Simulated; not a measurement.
The geometry has C3v symmetry (within 0.05 Å) and had no frequency check at the DFT level, so a distortion to lower symmetry isn't ruled out.

Species: adamantane-like cage (HSi)3(tert-butylSi)O6 (charge 0, multiplicity 1).

Calculation: B3LYP-D3(BJ)/def2-SVP. No frequencies were computed at this level.

Input:
```yaml
crystal:
  periodic: [false, false, false]
  atoms:
    - { symbol: Si, position_ang: [-0.142316, -0.142402, -0.142169] }
    - { symbol: Si, position_ang: [-0.150352, -2.025095, -2.184499] }
    - { symbol: Si, position_ang: [-2.186175, -0.151434, -2.023199] }
    - { symbol: Si, position_ang: [-2.023629, -2.186011, -0.148293] }
    - { symbol: O, position_ang: [0.718707, -1.051442, -1.204841] }
    - { symbol: O, position_ang: [-1.20561, 0.71815, -1.050929] }
    - { symbol: O, position_ang: [-1.05052, -1.20499, 0.71984] }
    - { symbol: O, position_ang: [-2.968688, -1.203547, -1.048715] }
    - { symbol: O, position_ang: [-1.050105, -2.969367, -1.200666] }
    - { symbol: O, position_ang: [-1.20323, -1.051959, -2.96766] }
    - { symbol: H, position_ang: [0.673762, -2.780277, -3.073088] }
    - { symbol: H, position_ang: [-3.075264, 0.67229, -2.778217] }
    - { symbol: H, position_ang: [-2.778099, -3.07444, 0.676644] }
    - { symbol: C, position_ang: [0.940474, 0.940992, 0.939595] }
    - { symbol: C, position_ang: [1.66826, 1.965247, 0.073052] }
    - { symbol: C, position_ang: [1.965423, 0.075755, 1.66796] }
    - { symbol: C, position_ang: [0.074864, 1.669597, 1.964057] }
    - { symbol: H, position_ang: [2.29951, 2.602752, 0.691772] }
    - { symbol: H, position_ang: [2.294834, 1.465664, -0.660861] }
    - { symbol: H, position_ang: [0.954469, 2.591813, -0.454732] }
    - { symbol: H, position_ang: [2.592267, -0.452175, 0.954523] }
    - { symbol: H, position_ang: [1.466428, -0.657992, 2.295196] }
    - { symbol: H, position_ang: [2.602575, 0.695434, 2.298625] }
    - { symbol: H, position_ang: [-0.452486, 0.956309, 2.591558] }
    - { symbol: H, position_ang: [-0.659386, 2.29591, 1.464641] }
    - { symbol: H, position_ang: [0.694186, 2.30122, 2.600608] }
basis:
  gaussian: { orbitals: def2-svp }
hamiltonian:
  xc: b3lyp
  dispersion: d3bj
relax:
  max_steps: 150
```

Output:

```
Functional definition: B3LYP
2821 factors; integrals over basis functions are off by at most 3.3e-4 eV
mean field evaluation 1: about -48100.5626 eV, gradient 1.3e2 eV
mean field evaluation 2: about -48071.8757 eV, gradient 1.8e2 eV
mean field evaluation 4: about -48130.1539 eV, gradient 5.0e0 eV
mean field evaluation 8: about -48130.2283 eV, gradient 8.6e-2 eV
mean field evaluation 16: about -48130.2283 eV, gradient 2.0e-5 eV
mean field -48130.22828093 eV, -1768.7532654838 hartree, gradient 2.0e-5 eV, S^2 0.000000; 0 other end points of the search recorded, 0 dependent functions left out
reference -48130.22864970 eV, -1768.7532790359 hartree; 70, 70 occupied and 202, 202 virtual orbitals, 2821 factors
relax step   1: F+E_penalty+E_count = -48132.09914018 eV  Δ(F+E_penalty+E_count) = +0.000e0 eV  max|allowed force component| = 1.670e0 eV/Å  Δτ_max = 0.0000 Å  (28 SCF iters, accepted)
these checks for a lower state are left out or cut short: starts, cluster_reference, orbital_swaps, neighbouring_geometries, increment
2821 factors; integrals over basis functions are off by at most 3.3e-4 eV
mean field -48130.65509270 eV, -1768.7689505269 hartree, gradient 1.7e-5 eV, S^2 0.000000; 0 other end points of the search recorded, 0 dependent functions left out
reference -48130.65546482 eV, -1768.7689642023 hartree; 70, 70 occupied and 202, 202 virtual orbitals, 2821 factors
relax step   2: F+E_penalty+E_count = -48132.50570362 eV  Δ(F+E_penalty+E_count) = -4.066e-1 eV  max|allowed force component| = 8.291e-1 eV/Å  Δτ_max = 0.0525 Å  (29 SCF iters, accepted)
these checks for a lower state are left out or cut short: starts, cluster_reference, orbital_swaps, neighbouring_geometries, increment
2821 factors; integrals over basis functions are off by at most 3.3e-4 eV
mean field -48130.79396535 eV, -1768.7740540028 hartree, gradient 1.4e-5 eV, S^2 0.000000; 0 other end points of the search recorded, 0 dependent functions left out
reference -48130.79433999 eV, -1768.7740677706 hartree; 70, 70 occupied and 202, 202 virtual orbitals, 2821 factors
relax step   3: F+E_penalty+E_count = -48132.62152760 eV  Δ(F+E_penalty+E_count) = -1.158e-1 eV  max|allowed force component| = 1.622e-1 eV/Å  Δτ_max = 0.0524 Å  (30 SCF iters, accepted)
these checks for a lower state are left out or cut short: starts, cluster_reference, orbital_swaps, neighbouring_geometries, increment
2821 factors; integrals over basis functions are off by at most 3.3e-4 eV
mean field evaluation 32: about -48130.7699 eV, gradient 9.8e-1 eV
mean field -48130.79577411 eV, -1768.7741204734 hartree, gradient 1.4e-5 eV, S^2 0.000000; 0 other end points of the search recorded, 0 dependent functions left out
reference -48130.79614842 eV, -1768.7741342290 hartree; 70, 70 occupied and 202, 202 virtual orbitals, 2821 factors
relax step   4: F+E_penalty+E_count = -48132.62529099 eV  Δ(F+E_penalty+E_count) = -3.763e-3 eV  max|allowed force component| = 3.663e-2 eV/Å  Δτ_max = 0.0110 Å  (31 SCF iters, accepted)
these checks for a lower state are left out or cut short: starts, cluster_reference, orbital_swaps, neighbouring_geometries, increment
2821 factors; integrals over basis functions are off by at most 3.3e-4 eV
mean field -48130.79599613 eV, -1768.7741286325 hartree, gradient 1.9e-5 eV, S^2 0.000000; 0 other end points of the search recorded, 0 dependent functions left out
reference -48130.79637037 eV, -1768.7741423857 hartree; 70, 70 occupied and 202, 202 virtual orbitals, 2821 factors
relax step   5: F+E_penalty+E_count = -48132.62562208 eV  Δ(F+E_penalty+E_count) = -3.311e-4 eV  max|allowed force component| = 1.609e-2 eV/Å  Δτ_max = 0.0042 Å  (23 SCF iters, accepted)
these checks for a lower state are left out or cut short: starts, cluster_reference, orbital_swaps, neighbouring_geometries, increment
2821 factors; integrals over basis functions are off by at most 3.3e-4 eV
mean field -48130.79621889 eV, -1768.7741368188 hartree, gradient 8.4e-6 eV, S^2 0.000000; 0 other end points of the search recorded, 0 dependent functions left out
reference -48130.79659307 eV, -1768.7741505695 hartree; 70, 70 occupied and 202, 202 virtual orbitals, 2821 factors
relax step   6: F+E_penalty+E_count = -48132.62583419 eV  Δ(F+E_penalty+E_count) = -2.121e-4 eV  max|allowed force component| = 1.218e-3 eV/Å  Δτ_max = 0.0119 Å  (24 SCF iters, accepted)
these checks for a lower state are left out or cut short: starts, cluster_reference, orbital_swaps, neighbouring_geometries, increment
2821 factors; integrals over basis functions are off by at most 3.3e-4 eV
mean field -48130.79649272 eV, -1768.7741468820 hartree, gradient 1.4e-5 eV, S^2 0.000000; 0 other end points of the search recorded, 0 dependent functions left out
reference -48130.79686673 eV, -1768.7741606264 hartree; 70, 70 occupied and 202, 202 virtual orbitals, 2821 factors
relax step   7: F+E_penalty+E_count = -48132.62608136 eV  Δ(F+E_penalty+E_count) = -2.472e-4 eV  max|allowed force component| = 1.828e-2 eV/Å  Δτ_max = 0.0286 Å  (29 SCF iters, accepted)
these checks for a lower state are left out or cut short: starts, cluster_reference, orbital_swaps, neighbouring_geometries, increment
2821 factors; integrals over basis functions are off by at most 3.3e-4 eV
mean field evaluation 64: about -48130.7966 eV, gradient 1.4e-5 eV
mean field -48130.79661284 eV, -1768.7741512961 hartree, gradient 1.4e-5 eV, S^2 0.000000; 0 other end points of the search recorded, 0 dependent functions left out
reference -48130.79698673 eV, -1768.7741650365 hartree; 70, 70 occupied and 202, 202 virtual orbitals, 2821 factors
relax step   8: F+E_penalty+E_count = -48132.62619506 eV  Δ(F+E_penalty+E_count) = -1.137e-4 eV  max|allowed force component| = 1.646e-2 eV/Å  Δτ_max = 0.0193 Å  (30 SCF iters, accepted)
these checks for a lower state are left out or cut short: starts, cluster_reference, orbital_swaps, neighbouring_geometries, increment
2821 factors; integrals over basis functions are off by at most 3.3e-4 eV
mean field -48130.79665432 eV, -1768.7741528206 hartree, gradient 1.4e-5 eV, S^2 0.000000; 0 other end points of the search recorded, 0 dependent functions left out
reference -48130.79702815 eV, -1768.7741665585 hartree; 70, 70 occupied and 202, 202 virtual orbitals, 2821 factors
relax step   9: F+E_penalty+E_count = -48132.62625237 eV  Δ(F+E_penalty+E_count) = -5.731e-5 eV  max|allowed force component| = 5.780e-3 eV/Å  Δτ_max = 0.0152 Å  (30 SCF iters, accepted)
2821 factors; integrals over basis functions are off by at most 3.3e-4 eV
mean field -48130.79665432 eV, -1768.7741528206 hartree, gradient 1.4e-5 eV, S^2 0.000000; 1 other end points of the search recorded, 0 dependent functions left out
reference -48130.79702815 eV, -1768.7741665585 hartree; 70, 70 occupied and 202, 202 virtual orbitals, 2821 factors
Total energy: -48132.62662619 eV, -1768.8414030465 hartree
Atom 0 at    -0.110123    -0.110267    -0.110427 Å, force    -0.002034    -0.002104    -0.001998 eV/Å
Atom 1 at    -0.128017    -2.017250    -2.257643 Å, force    -0.000710    -0.002706    -0.003836 eV/Å
Atom 2 at    -2.259365    -0.129048    -2.015169 Å, force    -0.003821    -0.000687    -0.002743 eV/Å
Atom 3 at    -2.015529    -2.258967    -0.125574 Å, force    -0.002758    -0.003833    -0.000760 eV/Å
Atom 4 at     0.748135    -1.016782    -1.243066 Å, force    -0.002127     0.001610     0.001997 eV/Å
Atom 5 at    -1.243485     0.747555    -1.016462 Å, force     0.001959    -0.002078     0.001668 eV/Å
Atom 6 at    -1.015617    -1.242717     0.749189 Å, force     0.001666     0.001972    -0.002095 eV/Å
Atom 7 at    -3.012283    -1.249732    -1.020266 Å, force     0.005780     0.000599    -0.000486 eV/Å
Atom 8 at    -1.021947    -3.012966    -1.246715 Å, force    -0.000512     0.005746     0.000614 eV/Å
Atom 9 at    -1.249699    -1.023998    -3.011256 Å, force     0.000620    -0.000495     0.005730 eV/Å
Atom 10 at     0.707924    -2.760421    -3.203343 Å, force    -0.001032     0.000688     0.001162 eV/Å
Atom 11 at    -3.205609     0.706574    -2.758009 Å, force     0.001177    -0.001026     0.000686 eV/Å
Atom 12 at    -2.757743    -3.204396     0.711524 Å, force     0.000680     0.001167    -0.001033 eV/Å
Atom 13 at     0.961193     0.961700     0.960068 Å, force     0.005563     0.005295     0.005644 eV/Å
Atom 14 at     1.725273     1.946313     0.054684 Å, force    -0.002916    -0.003715    -0.000019 eV/Å
Atom 15 at     1.946261     0.057191     1.724657 Å, force    -0.003918     0.000179    -0.002990 eV/Å
Atom 16 at     0.056063     1.726156     1.944663 Å, force     0.000091    -0.002825    -0.003922 eV/Å
Atom 17 at     2.372240     2.596938     0.668144 Å, force    -0.000331    -0.000113     0.000080 eV/Å
Atom 18 at     2.366392     1.417329    -0.667945 Å, force    -0.001478     0.001273     0.001517 eV/Å
Atom 19 at     1.036605     2.592447    -0.512099 Å, force     0.001564    -0.001137     0.000882 eV/Å
Atom 20 at     2.592403    -0.509901     1.036262 Å, force    -0.001107     0.000859     0.001558 eV/Å
Atom 21 at     1.417599    -0.665111     2.366406 Å, force     0.001296     0.001467    -0.001409 eV/Å
Atom 22 at     2.596835     0.671348     2.371013 Å, force    -0.000120     0.000090    -0.000311 eV/Å
Atom 23 at    -0.510581     1.037626     2.591053 Å, force     0.000894     0.001525    -0.001141 eV/Å
Atom 24 at    -0.666631     2.367052     1.415512 Å, force     0.001486    -0.001446     0.001326 eV/Å
Atom 25 at     0.669605     2.373332     2.594997 Å, force     0.000085    -0.000302    -0.000124 eV/Å
Dipole moment:     0.139983     0.140045     0.139856 e Å
```

Cost: very roughly 9 core-minutes.
